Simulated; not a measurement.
Reactions of C$_{2}$H$_{9}$SbSi (`C[CH2][SbH][SiH3]`).

Computed with an electronic-structure code on PBE0-D4/def2-TZVP structures; ΔE is electronic, products minus reactants. CBS: MP2 limit from def2 TZ/QZ plus the TZ coupled-cluster correction, frozen cores. This one scheme is used for every species. def2 core potentials past Kr. For Ge, Sb outer-core shells are correlated without core-valence functions, which leaves a few kJ/mol of doubt a bond. Scalar relativity is left out up to krypton. One conformer a species, not always the lowest.

Task: Order these by ΔE at CCSD(T)/CBS, lowest first. (Estimate.)
A. `C[CH2][SbH][SiH3]` + H₂ → `C[CH2][SbH2]` + SiH₄
B. `C[CH2][SbH][SiH3]` + `OB(Cl)Cl` → `[SiH3]OB(Cl)Cl` + `C[CH2][SbH2]`
C. `C[CH2][SbH][SiH3]` + CH₃OH → `C[O][SbH][SiH3]` + `CC`
D. `C[CH2][SbH][SiH3]` + `O[Si](O)(O)O` → `CCO[Si](O)(O)O` + `[SiH3][SbH2]`
E. `C[CH2][SbH][SiH3]` + `[SiH3][GeH2][SH]` → `C[S][GeH2][SiH3]` + `[CH3][SbH][SiH3]`
F. `C[CH2][SbH][SiH3]` + `OC1BN1` → `[SiH3]C1BN1` + `C[CH2][SbH][OH]`
G. `C[CH2][SbH][SiH3]` + H₂ → `[SiH3][SbH2]` + `CC`
H. `C[CH2][SbH][SiH3]` + `O[SiH3]` → `[SiH3][SbH][SiH3]` + `CCO`

Result: B (-0.55 eV), G (-0.46 eV), F (-0.31 eV), C (-0.17 eV), E (+0.05 eV), A (+0.16 eV), D (+0.60 eV), H (+1.04 eV).

Largest T1 diagnostic: 0.014, for `C[O][SbH][SiH3]`.

Wall times of runs on species here: PBE0-D4/def2-TZVP vibrational analysis (18 runs), 0.15 s to 4.1 min each. They ran on 2 to 4 threads of various AMD EPYC, Arm Neoverse and Intel Xeon processors (where recorded). Some shared hosts; development build.
